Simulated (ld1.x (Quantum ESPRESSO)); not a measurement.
**Ho: excitation energies, all-electron against TM**

ld1.x (Quantum ESPRESSO) 7.5 input, shortened:

```
&input
   title='Ho', zed=67., rel=1, dft='PBESOL', iswitch=3,
   config='[Xe] 4f10 5d2 6s1 6p0'
 /
 &inputp
   pseudotype=2, tm=.true., lloc=2,
   nlcc=.true.
 /
3
5S  1  0   2.00   0.00  1.90  1.90  0.0
5P  2  1   6.00   0.00  1.85  1.85  0.0
5D  3  2   2.00   0.00  2.50  2.50  0.0
 &test
   configts(1)='5s2 5p6 5d2 6s1 6p0'
 /
```

Occupied shells without a wave of their own: 6s. They enter only through the test configuration that unscreens the potential, and ld1.x also counts them in the model core charge.

Energies are relative to the spin-unpolarised reference configuration 5s2 5p6 5d2 6s1 6p0; without spin polarisation the order of configurations can differ from experiment.

ld1.x takes every shell without a wave as core, so the model core holds the 6s electrons as well and exchange and correlation see them twice. This cancels in the reference configuration, but the file is broken for other ones, and its errors say nothing about a proper core correction.

| valence configuration | charge | ΔE all-electron (eV) | error AE − PS (meV) |
| --- | --- | --- | --- |
| 5s2 5p6 5d1 6s2 6p0 | 0 | -2.286 | -384 |
| 5s2 5p6 5d1 6s1 6p0 | +1 | 4.682 | -64 |
| 5s2 5p6 5d1 6s0 6p0 | +2 | 17.222 | +208 |
| 5s2 5p6 5d1 6s1.5 6p0 | +0.5 | 0.531 | -223 |
| 5s2 5p6 5d0 6s2 6p1 | 0 | -0.787 | -237 |
| 5s2 5p6 5d1.5 6s1.5 6p0 | 0 | -1.178 | -175 |
| 5s2 5p6 5d1 6s0 6p2 | 0 | 4.106 | +859 |

Levels in the configuration 5s2 5p6 5d1 6s0 6p2:

| level | all-electron (eV) | pseudo (eV) |
| --- | --- | --- |
| 5s | -57.128 | -56.163 |
| 5p | -31.808 | -30.936 |
| 5d | -4.244 | -3.666 |
| 6p | -2.453 | -2.351 |

The potential misses its own reference levels by up to 0.3 eV.

The calculation behind this took 2.4 s (wall time) on one thread (processor not recorded).
